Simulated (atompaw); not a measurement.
# Pseudopotential generation for Nb (Z = 41): PAW (atompaw), PBEsol, scalar-relativistic.

```json
{
 "Element": "Nb",
 "Generator": "atompaw 4.2.0.5",
 "Type": "PAW",
 "Functional": "PBEsol",
 "Relativity": "scalar-relativistic",
 "Frozen core": "[Kr]",
 "Valence charge": "5",
 "Reference configuration": "4d5 5s0 5p0",
 "Partial waves": "5s (bound, empty): rc 3.00 bohr; 5s channel at 0.55 Ry: rc 3.00 bohr; 5p (bound, empty): rc 3.00 bohr; 5p channel at 0.25 Ry: rc 3.00 bohr; 4d (bound): rc 3.00 bohr; 4d channel at 3 Ry: rc 3.00 bohr",
 "Local potential": "troulliermartins scheme with l = 3 at 0.5 Ry, radius 2.45 bohr",
 "Core correction": "smooth core density matched at 2.85 bohr",
 "Augmentation charge": "sinc compensation charge, radius 2.95 bohr; PAW radius 3.00 bohr; waves and projectors: custom polynom2 7 10 vanderbiltortho"
}
```

All-electron outer shells of the reference configuration (PBEsol, scalar-relativistic, ld1.x):

```
shell  level (eV)  outermost node (bohr)  outermost maximum (bohr)
   4s      -56.54                   0.53                      1.04
   4p      -32.78                   0.54                      1.12
   5s       -3.48                   1.41                      3.15
   4d       -1.91                   0.55                      1.53
   5p       -0.84                   1.64                      4.48
```

Estimate the cutoffs (Ry, on a coarse ladder) from which the occupation-weighted sum of valence levels, in a spherical-Bessel basis at the reference potential, stays within 10 and 1 mRy of its value at 400 Ry.

18 Ry and 40 Ry.

What does a ghost test show?

Ghost states, extra bound levels that the all-electron valence spectrum of the same l lacks: s at -31.8 eV, p at -7.0 eV. A true bound ghost makes a file unfit for plane-wave use.

Is the overlap operator S = 1 + Σ q|β⟩⟨β| positive definite (Bessel basis up to 400 Ry)?

Yes: its lowest eigenvalue is 0.48 (s channel).

Cost: the atompaw run behind this needed 5.1 s (wall time) on one thread (processor not recorded).
